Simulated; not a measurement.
Species: Es IX. Configuration: [Xe] 4f14 5d10 5f6 6s1 6p6 (not the ground configuration).

Calculated with a radial shooting solver on a logarithmic mesh with Libxc functionals: scalar-relativistic Kohn-Sham, PBEsol, spin-polarised, spherical densities, finite nucleus; open shells are filled with parallel spins first (spin-orbit coupling, left out, can overturn this in heavy ions); Fermi nuclear charge, rms radius 5.85 fm (estimated from 0.836 A^(1/3) + 0.57 fm).

Energy parts (hartree):
part                       energy
total                 -33769.2071
kinetic                41034.7804
electron-nucleus      -86278.6339
Hartree                12001.9653
exchange-correlation    -527.3190

Orbitals (lengths in bohr, moments of r in powers of bohr; <r^-3> diverges for s and p1/2; r(90%) holds 90 % of the orbital's charge):
| orbital | occ. | eigenvalue (hartree) | <r> | r(90%) | <r^-3> |
|---|---|---|---|---|---|
| 1s up | 1 | -5110.914 | 0.01220 | 0.0228 | - |
| 1s down | 1 | -5110.910 | 0.01220 | 0.0228 | - |
| 2s up | 1 | -987.5416 | 0.05116 | 0.0802 | - |
| 2s down | 1 | -987.5374 | 0.05116 | 0.0802 | - |
| 2p up | 3 | -798.6497 | 0.04873 | 0.0799 | 65300 |
| 2p down | 3 | -798.6457 | 0.04873 | 0.0799 | 65300 |
| 3s up | 1 | -258.7319 | 0.1323 | 0.195 | - |
| 3s down | 1 | -258.6904 | 0.1322 | 0.195 | - |
| 3p up | 3 | -207.1680 | 0.1382 | 0.207 | 16300 |
| 3p down | 3 | -207.1243 | 0.1382 | 0.207 | 16310 |
| 3d up | 5 | -167.3081 | 0.1262 | 0.195 | 1685 |
| 3d down | 5 | -167.2727 | 0.1262 | 0.195 | 1685 |
| 4s up | 1 | -72.19412 | 0.2841 | 0.406 | - |
| 4s down | 1 | -72.16477 | 0.2842 | 0.406 | - |
| 4p up | 3 | -55.39005 | 0.3093 | 0.446 | 4461 |
| 4p down | 3 | -55.36363 | 0.3093 | 0.446 | 4460 |
| 4d up | 5 | -40.21423 | 0.3197 | 0.472 | 426.4 |
| 4d down | 5 | -40.18467 | 0.3196 | 0.471 | 426.3 |
| 4f up | 7 | -24.77913 | 0.3098 | 0.476 | 98.17 |
| 4f down | 7 | -24.73648 | 0.3097 | 0.475 | 98.18 |
| 5s up | 1 | -20.24775 | 0.5766 | 0.811 | - |
| 5s down | 1 | -20.12096 | 0.5752 | 0.809 | - |
| 5p up | 3 | -14.84409 | 0.6510 | 0.923 | 1157 |
| 5p down | 3 | -14.68629 | 0.6490 | 0.920 | 1168 |
| 5d up | 5 | -9.61320 | 0.7439 | 1.07 | 94.82 |
| 5d down | 5 | -9.43020 | 0.7417 | 1.07 | 95.88 |
| 5f up | 6 | -4.68841 | 0.9449 | 1.42 | 14.23 |
| 5f down | 0 | -4.49655 | 0.9509 | 1.44 | 14.21 |
| 6s up | 1 | -6.41809 | 1.176 | 1.64 | - |
| 6s down | 0 | -6.24420 | 1.187 | 1.66 | - |
| 6p up | 3 | -4.86680 | 1.377 | 1.93 | 261.8 |
| 6p down | 3 | -4.73614 | 1.396 | 1.96 | 249.1 |

The highest occupied level is 5f up at -127.58 eV. The configuration is held as typed, so some empty levels lie below it. The density falls to 0.001 e/bohr^3 at r = 2.81 bohr. Spin moment in Bohr magnetons: 7. The electron density at the nucleus is 1.254e+07 e/bohr^3 (large components only). The spin density at the nucleus is 3611 e/bohr^3 (1s 10, 2s -3, 3s -33, 4s 29, 5s -114, 6s 3722).

Time and hardware: the calculation behind this took 0.33 s of wall time on one thread (processor not recorded).
